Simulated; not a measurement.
# One reagent, a row of partners

Four-centre ligand exchange: CH₅N ([CH3][NH2]) meets different compounds of B. Each row is one chosen step, not always the lowest open to these reactants.

Gas-phase electronic energies, without zero-point energy, by CCSD(T) at an estimated basis limit (MP2 extrapolated from triple and quadruple zeta, plus CCSD(T) − MP2 in triple zeta); the program, def2-TZVPP and QZVPP, frozen cores, on PBE0-D4/def2-TZVP structures. Extrapolation: Hartree–Fock as exp(−7.88 √X), correlation as X^−2.97. All energies, in kJ/mol, count from the separated reactants, without counterpoise correction; the start and end structures are the complexes reached by relaxing down from the saddle, and deeper ones may exist. Brackets give SMILES, or, where every atom is bracketed, only which atoms are joined. Steps whose reference was doubtful or whose search ended elsewhere are left out.

| reactants | products | broken | formed | start structure | saddle | end structure | saddle by PBE-D4/TZ |
| --- | --- | --- | --- | --- | --- | --- | --- |
| BSiH₅ ([BH2][SiH3]) + CH₅N ([CH3][NH2]) | CH₆BN ([BH2][NH][CH3]) + SiH₄ | B–Si, H–N | B–N, H–Si | -167.8 | ? | -189.8 | -31.3 |
| CH₅B ([BH2][CH3]) + CH₅N ([CH3][NH2]) | CH₆BN ([BH2][NH][CH3]) + CH₄ | B–C, H–N | B–N, C–H | -129.0 | 62.7 | -164.3 | 23.5 |
| BH₂Cl ([BH2][Cl]) + CH₅N ([CH3][NH2]) | CH₆BN ([BH2][NH][CH3]) + HCl | B–Cl, H–N | B–N, Cl–H | -146.2 | -4.0 | -75.5 | -30.1 |
| CH₅N ([CH3][NH2]) + BH₃S ([BH2][SH]) | CH₆BN ([BH2][NH][CH3]) + H₂S | B–S, H–N | B–N, H–S | -109.3 | 34.6 | -66.8 | 1.8 |
| CH₅N ([CH3][NH2]) + BH₂F ([BH2][F]) | CH₆BN ([BH2][NH][CH3]) + HF | B–F, H–N | B–N, F–H | -115.5 | 36.2 | -38.2 | 5.5 |
| CH₅N ([CH3][NH2]) + BH₃O ([BH2][OH]) | CH₆BN ([BH2][NH][CH3]) + H₂O | B–O, H–N | B–N, H–O | -72.6 | 44.5 | -31.9 | 15.7 |

(1) Fit a straight line of the saddle against the PBE-D4 saddle to the 5 complete rows, and use it to predict the missing value.

(2) How do the PBE-D4 saddles lie against the coupled-cluster estimate?

No T1 diagnostic of these runs exceeds 0.015.

For scale, one of the runs: CCSD(T)/def2-TZVPP, 275 basis functions, launched by `dft run in.yaml --threads 4 --pin off --events-out ev --progress --plain --max-ram 9574MiB`. The run took 2.7 min on 4 CPU threads of an Arm Neoverse V1 (shared host), with 7.4 GiB of host memory at its peak.

Answers

(1) Means: x̄ = 3.3, ȳ = 34.8. Σ(x − x̄)(y − ȳ) = 1983 and Σ(x − x̄)² = 1684, so the slope is 1.177 (correlation 0.99). For x = -31.3: y = 34.8 + 1.177 × (-31.3 − (3.3)) = -5.9 kJ/mol. The calculation gives 15.6 kJ/mol, so the line misses by 21.5 kJ/mol (this x lies outside the fitted range).

Above its own start structure that saddle lies 183.5 kJ/mol.

(2) All lower, by 26.1 to 47.0 kJ/mol.
